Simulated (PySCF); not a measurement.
Species: C7H8Cl (doublet state).
Geometry (GFN2-xTB, Å), atoms numbered from 1 in this order:
```xyz
16
C7H8Cl angstrom
C      1.9316    1.0308    0.2652
C      0.5955    0.3872    0.0946
C      0.5606   -1.0834   -0.1832
C     -0.8108   -1.6422   -0.3419
C     -1.9200   -0.8728   -0.2371
C     -1.8345    0.5035    0.0265
C     -0.5707    1.0868    0.1826
Cl    -0.5092    2.7946    0.5051
H      2.0752    1.8185   -0.4754
H      2.7309    0.3018    0.1610
H      2.0083    1.4994    1.2471
H      1.0865   -1.6151    0.6267
H      1.1538   -1.2934   -1.0882
H     -0.8836   -2.6995   -0.5455
H     -2.8989   -1.3139   -0.3570
H     -2.7222    1.1066    0.1080
```

The species is `C[C]1CC=CC=C1Cl` [radical].

Theory: UKS B3LYP, pcH-1 on C Cl H, non-relativistic, mean-field spin-orbit, GIAO (PySCF). Geometry: GFN2-xTB; no solvent, vibrations or thermal averaging. A GFN2-xTB geometry isn't a minimum of the functional, and hyperfine couplings can be far from their values at a DFT geometry. No stability test was run, so a lower SCF solution isn't excluded. ⟨S²⟩ is 0.786 where a pure state has 0.75.

The largest Mulliken spin populations are on C6 (+0.56), C4 (+0.43), C2 (+0.42) and C5 (-0.21). Three atoms exceed +0.15. The positive populations add up to 1.57 and the negative ones to -0.57, together 2S = 1. The angles at C6 add up to 360.0°, so it is planar.

(1) McConnell's relation a(H) = Q·ρ ties the coupling of a proton on a planar π carbon to the spin population of that carbon. What Q do the computed values give?

(2) Leave H15 and its like out of the fit. How well does the relation then predict its coupling?

Answers

(1) 
| H | C | ρ(C) | a(H) (G) | a/ρ (G) |
| --- | --- | --- | --- | --- |
| H14 | C4 | +0.434 | -9.95 | -22.9 |
| H15 | C5 | -0.208 | +3.50 | -16.8 |
| H16 | C6 | +0.561 | -13.15 | -23.4 |

A least-squares line through the origin gives Q = -22.7 G with Mulliken populations. In McConnell's picture π spin on carbon polarises the C–H bond and leaves opposite spin at the proton, which makes Q negative, as found here. Where ρ is negative the coupling is positive.

(2) The other protons give Q = -23.2 G, so a = -23.2 × -0.208 ≈ 4.84 G, against the computed 3.50 G.

Couplings in gauss use g_iso = 2.0023.

The SMILES draws the unpaired electron on C2; the largest computed Mulliken spin population is on C6 (0.56 against 0.42).

Cost: the PySCF run behind this (16 atoms in its input) took 91 s on one thread of Arm Neoverse V1, with a peak memory of 0.97 GiB. The host was shared, so the time is rough.
